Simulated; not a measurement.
Neutral rutherfordium, configuration [Rn] 5f13 6d1.5 7s2 7p1.5 (fractional occupations, a model configuration).

All-electron calculation, scalar-relativistic Kohn-Sham, PBE, spin-unpolarised, spherical densities, finite nucleus; Fermi nuclear charge, rms radius 5.95 fm (estimated from 0.836 A^(1/3) + 0.57 fm). Program: a radial shooting solver on a logarithmic mesh with Libxc functionals.

Energy parts (hartree):
total: -38460.0925
kinetic: 48102.3068
electron-nucleus: -99962.0897
Hartree: 13991.6516
exchange-correlation: -591.9612

Orbitals (lengths in bohr, moments of r in powers of bohr; <r^-3> diverges for s and p1/2):
orbital  occ.  eigenvalue (hartree)  <r^-3>       <r^4>      <r>
1s          2             -5793.759       -   9.865e-08  0.01124
2s          2             -1138.877       -  0.00001262  0.04712
2p          6             -897.5405   81660  0.00001338  0.04576
3s          2             -298.7655       -   0.0004447   0.1222
3p          6             -233.5435   20810   0.0005948   0.1295
3d         10             -187.4609    2028   0.0004698   0.1187
4s          2             -81.72305       -    0.008481   0.2615
4p          6             -60.53614    5831     0.01274   0.2875
4d         10             -42.97023   529.9     0.01556   0.2969
4f         14             -25.67521   123.3     0.01511   0.2850
5s          2             -19.66252       -      0.1321   0.5251
5p          6             -12.77830    1560      0.2297   0.5992
5d         10              -6.63042   121.0      0.4249   0.6862
5f         13              -1.00468   17.01       1.912   0.9162
6s          2              -3.15831       -       2.884    1.129
6p          6              -1.49767   256.1       7.701    1.422
6d        1.5              -0.23039   8.742       73.52    2.308
7s          2              -0.31690       -       155.5    2.989
7p        1.5              -0.09308   18.57       932.8    4.539

The highest occupied level is 7p at -2.533 eV. The electron density at the nucleus is 1.951e+07 e/bohr^3 (large components only).

Timing: the run behind this took 0.3 s (wall time) on one thread (processor not recorded).
